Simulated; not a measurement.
Species: Tm4+. Configuration: [Kr] 4d10 4f11 5p6 6p2 (not the ground configuration). Calculated with a radial shooting solver on a logarithmic mesh with Libxc functionals: Dirac Kohn-Sham, BLYP, spin-unpolarised, spherical densities, finite nucleus; open shells fill j = l - 1/2 first; Fermi nuclear charge, rms radius 5.2256 fm.

Unscreened Slater integrals over Kohn-Sham orbitals (eV). Large and small components are both included. Empty in this configuration: 5s1/2.

integral,value
"F0(6p1/2,6p1/2)",8.6627
"F0(6p1/2,4f7/2)",11.395
"G4(6p1/2,4f7/2)",0.47550
"F0(6p1/2,4f5/2)",11.406
"G2(6p1/2,4f5/2)",0.50560
"F0(6p1/2,5p3/2)",10.618
"G2(6p1/2,5p3/2)",0.89343
"F0(6p1/2,5s1/2)",10.836
"G1(6p1/2,5s1/2)",0.94552
"F0(4f7/2,4f7/2)",35.971
"F2(4f7/2,4f7/2)",17.265
"F4(4f7/2,4f7/2)",10.863
"F6(4f7/2,4f7/2)",7.8236
"F0(4f7/2,4f5/2)",36.190
"F2(4f7/2,4f5/2)",17.372
"F4(4f7/2,4f5/2)",10.931
"G2(4f7/2,4f5/2)",17.320
"G4(4f7/2,4f5/2)",10.900
"G6(4f7/2,4f5/2)",7.8508
"F0(4f7/2,5p3/2)",22.124
"F2(4f7/2,5p3/2)",7.4491
"G2(4f7/2,5p3/2)",3.4587
"G4(4f7/2,5p3/2)",2.7808
"F0(4f7/2,5s1/2)",24.807
"G3(4f7/2,5s1/2)",4.3115
"F0(4f5/2,4f5/2)",36.413
"F2(4f5/2,4f5/2)",17.483
"F4(4f5/2,4f5/2)",11.002
"F0(4f5/2,5p3/2)",22.172
"F2(4f5/2,5p3/2)",7.3875
"G2(4f5/2,5p3/2)",3.3755
"G4(4f5/2,5p3/2)",2.7239
"F0(4f5/2,5s1/2)",24.872
"G3(4f5/2,5s1/2)",4.2317
"F0(5p3/2,5p3/2)",18.324
"F2(5p3/2,5p3/2)",9.9597
"F0(5p3/2,5s1/2)",19.545
"G1(5p3/2,5s1/2)",12.981
"F0(5s1/2,5s1/2)",21.151

Timing: the run behind this took 0.18 s of wall time on one thread (processor not recorded).
